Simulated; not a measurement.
Results of a calculation; reference values are marked as such.
Species: the einsteinium ion Es31+. Configuration: [Xe] 4f14. Level of theory: Dirac Kohn-Sham, LB94 model potential, spin-unpolarised, spherical densities, finite nucleus; Fermi nuclear charge, rms radius 5.85 fm (estimated from 0.836 A^(1/3) + 0.57 fm) (a radial shooting solver on a logarithmic mesh with Libxc functionals).

Normalised radial functions P(r) = r R(r) (large component), r in bohr:

r,5d3/2
0.0007532,0.0001
0.0009808,0.0001
0.001277,0.0002
0.001663,0.0004
0.002165,0.0008
0.00282,0.0014
0.003672,0.0025
0.004781,0.0045
0.006176,0.0081
0.008042,0.0149
0.01047,0.0273
0.01363,0.0495
0.01775,0.0880
0.02312,0.1514
0.0301,0.2490
0.0392,0.3833
0.05104,0.5370
0.06593,0.6522
0.08585,0.6382
0.1118,0.3802
0.1456,-0.1390
0.1895,-0.7116
0.2468,-0.9179
0.3214,-0.4309
0.4185,0.5745
0.5449,1.3925
0.7039,1.4299
0.9166,0.8353
1.193,0.2648
1.554,0.0401
2.024,0.0024

5d3/2 (empty): eigenvalue -938.03 eV, 2 radial nodes at r = 0.137, 0.363 bohr, <r> = 0.635 bohr, 90 % of the charge inside 0.899 bohr.

Time and hardware: the calculation behind this took 0.2 s (wall time) on one thread (processor not recorded).
